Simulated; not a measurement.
Results at the PBE0-D4/def2-TZVP geometry: HOMO–LUMO gap (PBE/def2-TZVPP) 4.24 eV; size of the dipole moment (B3LYP/def2-TZVPP) 0.38 D; HOMO–LUMO gap (B3LYP/def2-TZVPP) 5.78 eV.

Each molecule was computed in one conformer, which needn't be the lowest.

(1) Which molecule gave them?
A. `C[O][Al]([CH3])[SiH3]`
B. `SB[SiH2][SbH2]`
C. `NC1OB1N[SiH3]`
D. `CO[SiH2][AlH][CH3]`

Answers

(1) A. The others give `NC1OB1N[SiH3]`: 5.10, 1.12, 6.77; `CO[SiH2][AlH][CH3]`: 3.25, 1.63, 4.80; `SB[SiH2][SbH2]`: 3.37, 0.79, 4.77.

B3LYP here is the variant with VWN-RPA as its local correlation; programs differ in this.

Wall-clock times of runs on species here: PBE0-D4/def2-TZVP vibrational analysis (3 runs), 2.9 to 3.9 min each. They ran on 4 threads of various Arm Neoverse and Intel Xeon processors. Shared hosts; development build.
